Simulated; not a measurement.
Neutral lawrencium, configuration [Rn] 5f14 7s2 7p1 (the NIST ground configuration).

All-electron calculation, scalar-relativistic Kohn-Sham, PBE, spin-unpolarised, spherical densities, finite nucleus; Fermi nuclear charge, rms radius 5.95 fm (estimated from 0.836 A^(1/3) + 0.57 fm). Program: a radial shooting solver on a logarithmic mesh with Libxc functionals.

Energy parts (eV):
part                       energy
total                 -1020208.73
kinetic                1268168.67
electron-nucleus      -2645572.44
Hartree                 373029.58
exchange-correlation    -15834.54

Orbitals (lengths in bohr, moments of r in powers of bohr; <r^-3> diverges for s and p1/2; r(max) is where P^2 peaks):
orbital,occ.,eigenvalue (eV),r(max),<r^-3>
1s,2,-153750.3,0.006493,-
2s,2,-30086.28,0.04015,-
2p,6,-23832.54,0.03566,78120
3s,2,-7861.712,0.1147,-
3p,6,-6168.413,0.1206,19830
3d,10,-4950.092,0.09921,1956
4s,2,-2130.608,0.2543,-
4p,6,-1580.279,0.2777,5529
4d,10,-1115.870,0.2801,507.7
4f,14,-655.4117,0.2385,117.9
5s,2,-500.0684,0.5143,-
5p,6,-322.0036,0.5788,1463
5d,10,-160.6904,0.6429,113.8
5f,14,-14.3804,0.7624,14.74
6s,2,-73.2699,1.071,-
6p,6,-32.3922,1.315,217.7
7s,2,-6.5440,2.833,-
7p,1,-1.9046,4.255,12.42

The highest occupied level is 7p at -1.905 eV. For comparison, the ionisation energy in NIST's Atomic Spectra Database is 4.96 eV (measured). In exact Kohn-Sham theory the highest level is minus the ionisation energy, but local and semilocal functionals leave it too shallow, through self-interaction and a potential that decays too fast; potentials with the right tail come closer. Summed over all electrons, <r^2> = 103.8 bohr^2, which gives a Langevin (diamagnetic) susceptibility term of -82.2 x 10^-6 cm^3/mol. The electron density at the nucleus is 1.782e+07 e/bohr^3 (large components only). The density falls to 0.001 e/bohr^3 at r = 5.27 bohr.

Beside tabulated values, note that spin-unpolarised runs miss the spin-polarisation part of the exchange energy of open shells, and scalar-relativistic runs lack spin-orbit coupling.

The calculation behind this took 0.25 s of wall time on one thread (processor not recorded).
